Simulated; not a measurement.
The numbers below are computed, except where a source is named.
Q: All-electron atom: Fr81+ in [He] 2s2 2p2. Code: a radial shooting solver on a logarithmic mesh with Libxc functionals. Model: non-relativistic Kohn-Sham, LB94 model potential, spin-polarised, spherical densities, point nucleus; open shells are filled with parallel spins first (spin-orbit coupling, left out, can overturn this in heavy ions); relativity is left out, which matters for an element this heavy. Some entries of the table are withheld. Estimate them.

orbital,occ.,eigenvalue (hartree),<r> (bohr),r(max) (bohr)
1s down,1,-3646.511,0.01734,0.01154
1s up,1,-3645.833,0.01734,0.01154
2s up,1,-874.0316,(1),0.06137
2s down,1,-870.8310,(2),0.06142
2p up,2,-864.3584,(3),0.04725
2p down,0,-861.3154,(4),0.04720

A: 
(1) 2s up <r> (bohr): 0.07067
(2) 2s down <r> (bohr): 0.07077
(3) 2p up <r> (bohr): 0.05931
(4) 2p down <r> (bohr): 0.05933

The calculation behind this took 0.1 s of wall time on one thread (processor not recorded).
